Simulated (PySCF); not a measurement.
What does the GFN2-xTB structure of `FCCCC(F)F` look like in three dimensions?

Z-matrix in Å and degrees, rows numbered from 1:
```
F 
C   1  1.3749
C   2  1.5228  1  111.34
C   3  1.5295  2  113.60  1   -69.43
C   4  1.5222  3  112.46  2    76.17
F   5  1.3567  4  110.49  3    67.49
F   5  1.3580  4  109.95  3  -175.92
H   2  1.0949  1  106.43  3  -122.01
H   2  1.0943  1  106.25  3   120.90
H   3  1.0905  2  107.38  1   170.00
H   3  1.0916  2  109.11  1    52.84
H   4  1.0922  3  109.75  2  -164.48
H   4  1.0913  3  110.89  2   -44.70
H   5  1.0982  4  114.53  3   -54.44
```

Of the pairs four or more bonds apart, F1···H14 is among the closest relative to their van der Waals radii: 2.35 Å, 88 % of the sum of Bondi's values.

The geometry is computed with GFN2-xTB (gas phase).

Point group: C1 (no symmetry element, even within 0.4 Å). Not checked by GFN2-xTB frequencies. One conformer, not necessarily the lowest (F1–C2–C3–C4 -69°, C2–C3–C4–C5 76°, C3–C4–C5–F6 67°).

Time and hardware: the B3LYP/pcJ-1 indirect spin-spin coupling run behind this (14 atoms in its input) took 60 s on one thread of Intel Xeon Platinum 8488C, with a peak memory of 0.98 GiB. The host was shared with other jobs, which can slow a run.
